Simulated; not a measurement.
Removal energies from the darmstadtium ion Ds13+, [Hg] 5f14 6p3, by Delta-SCF beside the eigenvalue of the level emptied. Method: scalar-relativistic Kohn-Sham, BLYP, spin-polarised, spherical densities, finite nucleus; Fermi nuclear charge, rms radius of each element as measured or else 0.836 A^(1/3) + 0.57 fm; computed with a radial shooting solver on a logarithmic mesh with Libxc functionals. Open shells are filled with parallel spins first.

| removed from | final configuration | Delta-SCF (eV) | -eigenvalue (eV) |
|---|---|---|---|
| 6p | [Hg] 5f14 6p2 | 263.12 | 253.47 |
| 5f | [Hg] 5f13 6p3 | 281.26 | 267.54 |
| 6s | [Xe] 4f14 5d10 5f14 6s1 6p3 | 335.26 | 324.26 |
| 5d | [Xe] 4f14 5d9 5f14 6s2 6p3 | 472.22 | 457.52 |

Run times: 5 timed runs behind this needed 0.3 to 0.31 s of wall time each (median 0.31 s), on one thread (processor not recorded).
